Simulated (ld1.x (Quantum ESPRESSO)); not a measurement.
# Logarithmic derivatives: platinum (Pt), ultrasoft

```
Element                 : platinum
Generator               : ld1.x (Quantum ESPRESSO) 7.5
Type                    : ultrasoft
Functional              : LDA (PZ)
Relativity              : scalar-relativistic
Frozen core             : [Kr] 4d10 4f14 5s2
Valence charge          : 16
Reference configuration : 5p6 5d9 6s1 6p0
Partial waves           : 6s (bound): rcut 1.95, rcutus 2.15 bohr; 6s channel at 1.4 Ry: rcut 1.95, rcutus 2.15 bohr; 5p (bound): rcut 1.55, rcutus 1.95 bohr; 6p (bound, empty): rcut 1.55, rcutus 1.95 bohr; 5d (bound): rcut 1.05, rcutus 1.30 bohr; 5d channel at 0.9 Ry: rcut 1.05, rcutus 1.30 bohr
Local potential         : all-electron potential smoothed inside 2.15 bohr (lloc = -1)
Core correction         : none
Augmentation charge     : built from norm-conserving waves at rcut, not smoothed further
```

The phase is arctan(r·u′/u) with u = r·R(r), unwrapped; energies in Ry, scanned from -6 to 5 Ry. A pole is an energy at which the radial function vanishes at the test radius. The pseudo phase is shifted by a multiple of π to meet the all-electron one at the reference energy, and phase errors are pseudo minus all-electron; the curves can meet again beyond the range given. Levels narrower than the energy grid can be missing from the lists of poles.

Q: For each channel, where are the poles, and over which energies does the pseudopotential scatter like the atom?

A:

```tsv
channel	radius (bohr)	reference energy (Ry)	poles, all-electron	poles, pseudo	unbroken range about the reference energy with phases within 0.05 rad	phase error 1 Ry above the reference energy (rad)
s	2.34	-0.44	2.93	1.28, 2.98	below 1.3	-0.001
p	2.34	-0.07	-4.03	-4.03, 1.80	not even at the reference energy	+0.871
d	2.34	-0.47	0.20	0.20	the whole range	+0.000
```

A Bessel basis up to 400 Ry misses an occupied level by 0.56 Ry, so cutoffs and ghosts were not judged.

Phases in the d channel:

| E (Ry) | all-electron | pseudo |
| --- | --- | --- |
| -6.00 | 1.393 | 1.393 |
| -5.74 | 1.389 | 1.389 |
| -5.48 | 1.385 | 1.385 |
| -5.22 | 1.380 | 1.380 |
| -4.96 | 1.374 | 1.374 |
| -4.70 | 1.368 | 1.368 |
| -4.44 | 1.362 | 1.362 |
| -4.18 | 1.354 | 1.354 |
| -3.92 | 1.346 | 1.346 |
| -3.66 | 1.337 | 1.337 |
| -3.40 | 1.326 | 1.326 |
| -3.14 | 1.314 | 1.314 |
| -2.88 | 1.299 | 1.299 |
| -2.62 | 1.281 | 1.281 |
| -2.36 | 1.259 | 1.259 |
| -2.10 | 1.229 | 1.229 |
| -1.84 | 1.188 | 1.188 |
| -1.58 | 1.127 | 1.127 |
| -1.32 | 1.024 | 1.023 |
| -1.06 | 0.808 | 0.808 |
| -0.80 | 0.217 | 0.216 |
| -0.54 | -0.821 | -0.821 |
| -0.28 | -1.299 | -1.299 |
| -0.02 | -1.485 | -1.485 |
| 0.24 | -1.582 | -1.582 |
| 0.50 | -1.646 | -1.646 |
| 0.76 | -1.694 | -1.694 |
| 1.02 | -1.735 | -1.735 |
| 1.28 | -1.774 | -1.774 |
| 1.54 | -1.812 | -1.812 |
| 1.80 | -1.855 | -1.855 |
| 2.06 | -1.903 | -1.903 |
| 2.32 | -1.962 | -1.962 |
| 2.58 | -2.039 | -2.039 |
| 2.84 | -2.145 | -2.144 |
| 3.10 | -2.299 | -2.298 |
| 3.36 | -2.535 | -2.533 |
| 3.62 | -2.892 | -2.889 |
| 3.88 | -3.341 | -3.337 |
| 4.14 | -3.742 | -3.738 |
| 4.40 | -4.018 | -4.014 |
| 4.66 | -4.195 | -4.192 |
| 4.92 | -4.313 | -4.310 |

Cost: the calculation behind this needed 3.1 s of wall time on one thread (processor not recorded).
